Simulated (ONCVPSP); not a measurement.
## PBE ONCV dataset for Fr, scalar-relativistic all-electron reference.

ONCVPSP 4.0.1 was run on this input:

```
# ATOM AND REFERENCE CONFIGURATION
# atsym  z   nc   nv     iexc    psfile
  Fr 87.00   13    3        4      upf
#
#   n    l    f
    1    0    2.00
    2    0    2.00
    2    1    6.00
    3    0    2.00
    3    1    6.00
    3    2   10.00
    4    0    2.00
    4    1    6.00
    4    2   10.00
    4    3   14.00
    5    0    2.00
    5    1    6.00
    5    2   10.00
    6    0    2.00
    6    1    6.00
    7    0    1.00
#
# PSEUDOPOTENTIAL AND OPTIMIZATION
# lmax
    2
#
#   l,   rc,      ep,       ncon, nbas, qcut
    0    3.30    0.00    4    8    2.90
    1    2.20    0.00    3    6    3.00
    2    2.65    0.24    4    7    3.70
#
# LOCAL POTENTIAL
# lloc, lpopt,  rc(5),   dvloc0
    4    5    1.95    0.00
#
# VANDERBILT-KLEINMAN-BYLANDER PROJECTORs
# l, nproj, debl
    0    2    3.20
    1    2    2.30
    2    2    2.50
#
# MODEL CORE CHARGE
# icmod, fcfact, rcfact
    3    4.25    1.60
#
# LOG DERIVATIVE ANALYSIS
# epsh1, epsh2, depsh
   -3.00    5.00    0.02
#
# OUTPUT GRID
# rlmax, drl
    6.00    0.01
#
# TEST CONFIGURATIONS
# ncnf
    4
# nvcnf
#   n    l    f
    3
    6    0    2.00
    6    1    6.00
    7    0    0.00
#
    3
    6    0    2.00
    6    1    6.00
    7    0    0.50
#
    4
    6    0    2.00
    6    1    6.00
    7    0    0.00
    7    1    1.00
#
    3
    6    0    2.00
    6    1    5.00
    7    0    1.00
#
```

Command:

```bash
oncvpsp.x < Fr.dat > Fr.out
```

Resulting log (shortened: citation, most of the input echo, consistency checks and plot data are left out):

```
ONCVPSP  (Optimized Norm-Conservinng Vanderbilt PSeudopotential)
scalar-relativistic version 4.0.1

#   n    l    f        energy (Ha)
    1    0    2.00    -3.7271287E+03
    2    0    2.00    -6.8182246E+02
    2    1    6.00    -5.7606115E+02
    3    0    2.00    -1.6818515E+02
    3    1    6.00    -1.3839293E+02
    3    2   10.00    -1.1038571E+02
    4    0    2.00    -4.0691539E+01
    4    1    6.00    -3.0945180E+01
    4    2   10.00    -2.0409460E+01
    4    3   14.00    -8.9731875E+00
    5    0    2.00    -8.1504675E+00
    5    1    6.00    -5.2751474E+00
    5    2   10.00    -2.1175010E+00
    6    0    2.00    -1.0457281E+00
    6    1    6.00    -4.4863360E-01
    7    0    1.00    -7.9727382E-02

Reference configufation results
  iterations    25
  all-electron total energy (Ha)   -2.42585996D+04

Begin loop to  construct optimized pseudo wave functions
and semi-local pseudopoentials for all angular momenta

Calculating optimized projector #   1

 for l=   0

    Fraction of norm inside rc  0.984937
    Optimizing pswf for qcut=   2.90 a_B^-1,  ecut=   4.21 Ha
    Residual kinetic energy error=  1.62D-05 Ha

    Energy error per electron        Cutoff
         Ha          eV             Ha
         0.01000     0.27211        1.52
         0.00100     0.02721        2.16
         0.00010     0.00272        2.74
         0.00001     0.00027        7.54

Calculating optimized projector #   2

 for l=   0

    Fraction of norm inside rc  0.101615
    Optimizing pswf for qcut=   2.90 a_B^-1,  ecut=   4.21 Ha
    Residual kinetic energy error=  7.24D-05 Ha

    Energy error per electron        Cutoff
         Ha          eV             Ha
         0.01000     0.27211        1.16
         0.00100     0.02721        1.77
         0.00010     0.00272        3.86
         0.00001     0.00027       15.60

   Wellstate for l =  1  n =  8
     eigenvalue =   1.8514
     asymptotic potential =   2.3514
     half-point radius =  4.2286

Calculating optimized projector #   1

 for l=   1

    Fraction of norm inside rc  0.520940
    Optimizing pswf for qcut=   3.01 a_B^-1,  ecut=   4.52 Ha
    Residual kinetic energy error=  4.74D-03 Ha

    Energy error per electron        Cutoff
         Ha          eV             Ha
         0.01000     0.27211        2.59
         0.00100     0.02721       18.16
         0.00010     0.00272       30.52
         0.00001     0.00027       62.09

Calculating optimized projector #   2

 for l=   1

    Fraction of norm inside rc  0.112129
    Optimizing pswf for qcut=   3.01 a_B^-1,  ecut=   4.52 Ha
    Residual kinetic energy error=  2.63D-02 Ha

    Energy error per electron        Cutoff
         Ha          eV             Ha
         0.01000     0.27211        6.38
         0.00100     0.02721       15.88
         0.00010     0.00272       28.30
         0.00001     0.00027       34.78

   Wellstate for l =  2  n =  7
     eigenvalue =   0.2400
     asymptotic potential =   0.7400
     half-point radius = 10.1572

   Wellstate for l =  2  n =  8
     eigenvalue =   2.7400
     asymptotic potential =   3.2400
     half-point radius =  4.1500

Calculating optimized projector #   1

 for l=   2

    Fraction of norm inside rc  0.145309
    Optimizing pswf for qcut=   3.69 a_B^-1,  ecut=   6.82 Ha
    Residual kinetic energy error=  2.13D-05 Ha

    Energy error per electron        Cutoff
         Ha          eV             Ha
         0.01000     0.27211        1.89
         0.00100     0.02721        2.74
         0.00010     0.00272        4.60
         0.00001     0.00027        8.12

Calculating optimized projector #   2

 for l=   2

    Fraction of norm inside rc  0.199372
    Optimizing pswf for qcut=   3.69 a_B^-1,  ecut=   6.82 Ha
    Residual kinetic energy error=  8.64D-03 Ha

    Energy error per electron        Cutoff
         Ha          eV             Ha
         0.01000     0.27211        6.39
         0.00100     0.02721        9.81
         0.00010     0.00272       16.80
         0.00001     0.00027       26.49

Construct Vanderbilt / Kleinmman-Bylander projectors

B matrix Hermiticity error, ll=   0
   1   2    5.2468E-05

  Orthonormal projector coefficients  3.8219E+00  6.0100E-01

B matrix Hermiticity error, ll=   1
   1   2   -2.0839E-04

  Orthonormal projector coefficients  4.8511E+00  1.2785E+00

B matrix Hermiticity error, ll=   2
   1   2    1.0704E-04

  Orthonormal projector coefficients  2.9931E+00  4.4096E-01

Model core correction analysis
  based on d2Exc/dn_idn_j

d2excae - all-electron derivatives

   -2.253826D-02   -1.739006D-02   -1.275513D-03
   -1.738994D-02   -1.953333D-02   -3.467677D-03
   -1.274620D-03   -3.463454D-03   -2.875769D-02

d2excps - pseudofunction derivatives with no core correction

   -4.087547D-02   -2.080357D-02   -2.661840D-03
   -2.080526D-02   -2.152948D-02   -3.719238D-03
   -2.661838D-03   -3.715001D-03   -2.889100D-02

rms 2nd derivative error    6.390487E-03

rmatch, rhocmatch    1.5554    1.5441

Teter function model core charge with specified parameters

d2excps - pseudofunction derivatives with core correction

   -2.059305D-02   -1.297317D-02   -1.504302D-03
   -1.297306D-02   -1.593754D-02   -3.297070D-03
   -1.503485D-03   -3.292840D-03   -2.844007D-02

rms 2nd derivative error    2.494329E-03

Pseudoatom total energy  -19.848212

Diagnostic tests using Vanderbilt-Kleinman-Bylander pseudopotentials
  1 or more projectors used as specified by nproj input data

   l    rcore       rmatch      e in        delta e   norm test  slope test

   0   3.3050194   3.4053669  -1.0457281   0.0000003   1.0000919   1.0000842
   0   3.3050194   3.4053669  -0.0797274   0.0000002   1.0000113   1.0000095

   1   2.2004491   2.2672595  -0.4486336   0.0000654   1.0000760   1.0004235
   1   2.2004491   2.2672595   1.8513664  -0.0000329   1.0003493   1.0003493

   2   2.6646901   2.7455958   0.2400000   0.0000025   1.0000603   1.0000603
   2   2.6646901   2.7455958   2.7400000   0.0000410   1.0002298   1.0002298

 Testing for bound ghosts
   n   l    E NL Schr. Eq   E Basis Diag.   E Cutoff

   1   0       -1.045728       -1.045727     24.32
   2   0       -0.079727       -0.071448     24.32

   2   1       -0.448568       -0.447978     31.75

   3   2       -0.008145        0.026539     36.22

 Testing for highly-localized positive-energy ghosts
       l    <radius>/rc     E Basis Diag.   E Cutoff

       0        0.476101        0.794439     24.32  WARNING - GHOST(+)

       1        0.939404        4.376004     31.75  WARNING - GHOST(+)

Test configuration 0

   n   l     f        eae           eps        diff
   1   0  2.0000-3727.12866020
   2   0  2.0000 -681.82246251
   2   1  6.0000 -576.06114820
   3   0  2.0000 -168.18515106
   3   1  6.0000 -138.39292918
   3   2 10.0000 -110.38571366
   4   0  2.0000  -40.69153879
   4   1  6.0000  -30.94518012
   4   2 10.0000  -20.40946043
   4   3 14.0000   -8.97318746
   5   0  2.0000   -8.15046751
   5   1  6.0000   -5.27514736
   5   2 10.0000   -2.11750101
   6   0  2.0000   -1.04572810   -1.04572783    2.64D-07
   6   1  6.0000   -0.44863360   -0.44856820    6.54D-05
   7   0  1.0000   -0.07972738   -0.07972722    1.57D-07

    Total energies and differences
      AE_ref= -2.42585996D+04  AE_tst= -2.42585996D+04  dif=  0.00D+00
      PS_ref= -1.98482124D+01  PS_tst= -1.98482124D+01  dif=  2.49D-14
      PSP excitation error= -2.49D-14

Test configuration 1

   n   l     f        eae           eps        diff
   1   0  2.0000-3727.32409134
   2   0  2.0000 -682.01783622
   2   1  6.0000 -576.25650501
   3   0  2.0000 -168.38054762
   3   1  6.0000 -138.58832229
   3   2 10.0000 -110.58110836
   4   0  2.0000  -40.88690573
   4   1  6.0000  -31.14053488
   4   2 10.0000  -20.60480503
   4   3 14.0000   -9.16852902
   5   0  2.0000   -8.34564629
   5   1  6.0000   -5.47022407
   5   2 10.0000   -2.31235274
   6   0  2.0000   -1.23991364   -1.24123489   -1.32D-03
   6   1  6.0000   -0.63997185   -0.64030933   -3.37D-04

    Total energies and differences
      AE_ref= -2.42585996D+04  AE_tst= -2.42584513D+04  dif=  1.48D-01
      PS_ref= -1.98482124D+01  PS_tst= -1.96996745D+01  dif=  1.49D-01
      PSP excitation error= -2.49D-04

Test configuration 2

   n   l     f        eae           eps        diff
   1   0  2.0000-3727.22023978
   2   0  2.0000 -681.91402233
   2   1  6.0000 -576.15270152
   3   0  2.0000 -168.27672063
   3   1  6.0000 -138.48449747
   3   2 10.0000 -110.47728251
   4   0  2.0000  -40.78309841
   4   1  6.0000  -31.03673531
   4   2 10.0000  -20.50101194
   4   3 14.0000   -9.06473795
   5   0  2.0000   -8.24195977
   5   1  6.0000   -5.36660207
   5   2 10.0000   -2.20887286
   6   0  2.0000   -1.13689705   -1.13728337   -3.86D-04
   6   1  6.0000   -0.53878084   -0.53876945    1.14D-05
   7   0  0.5000   -0.14720391   -0.14738309   -1.79D-04

    Total energies and differences
      AE_ref= -2.42585996D+04  AE_tst= -2.42585432D+04  dif=  5.64D-02
      PS_ref= -1.98482124D+01  PS_tst= -1.97918098D+01  dif=  5.64D-02
      PSP excitation error= -3.79D-05

Test configuration 3

   n   l     f        eae           eps        diff
   1   0  2.0000-3727.18342859
   2   0  2.0000 -681.87724762
   2   1  6.0000 -576.11591103
   3   0  2.0000 -168.24000207
   3   1  6.0000 -138.44777689
   3   2 10.0000 -110.44056201
   4   0  2.0000  -40.74639883
   4   1  6.0000  -31.00003314
   4   2 10.0000  -20.46430839
   4   3 14.0000   -9.02803675
   5   0  2.0000   -8.20525668
   5   1  6.0000   -5.32986885
   5   2 10.0000   -2.17209042
   6   0  2.0000   -1.10025490   -1.10127204   -1.02D-03
   6   1  6.0000   -0.50129179   -0.50144068   -1.49D-04
   7   1  1.0000   -0.04676825   -0.04678158   -1.33D-05

    Total energies and differences
      AE_ref= -2.42585996D+04  AE_tst= -2.42585406D+04  dif=  5.90D-02
      PS_ref= -1.98482124D+01  PS_tst= -1.97890022D+01  dif=  5.92D-02
      PSP excitation error= -1.67D-04

Test configuration 4

   n   l     f        eae           eps        diff
   1   0  2.0000-3727.49041775
   2   0  2.0000 -682.18252197
   2   1  6.0000 -576.42135094
   3   0  2.0000 -168.54429080
   3   1  6.0000 -138.75207274
   3   2 10.0000 -110.74485812
   4   0  2.0000  -41.04993764
   4   1  6.0000  -31.30348737
   4   2 10.0000  -20.76766725
   4   3 14.0000   -9.33129964
   5   0  2.0000   -8.50651847
   5   1  6.0000   -5.63060995
   5   2 10.0000   -2.47087189
   6   0  2.0000   -1.37704503   -1.38111931   -4.07D-03
   6   1  5.0000   -0.75579849   -0.75821060   -2.41D-03
   7   0  1.0000   -0.27425535   -0.27431250   -5.72D-05

    Total energies and differences
      AE_ref= -2.42585996D+04  AE_tst= -2.42580015D+04  dif=  5.98D-01
      PS_ref= -1.98482124D+01  PS_tst= -1.92485885D+01  dif=  6.00D-01
      PSP excitation error= -1.47D-03
```

The run took about 4.8 s on one core of a shared server CPU.
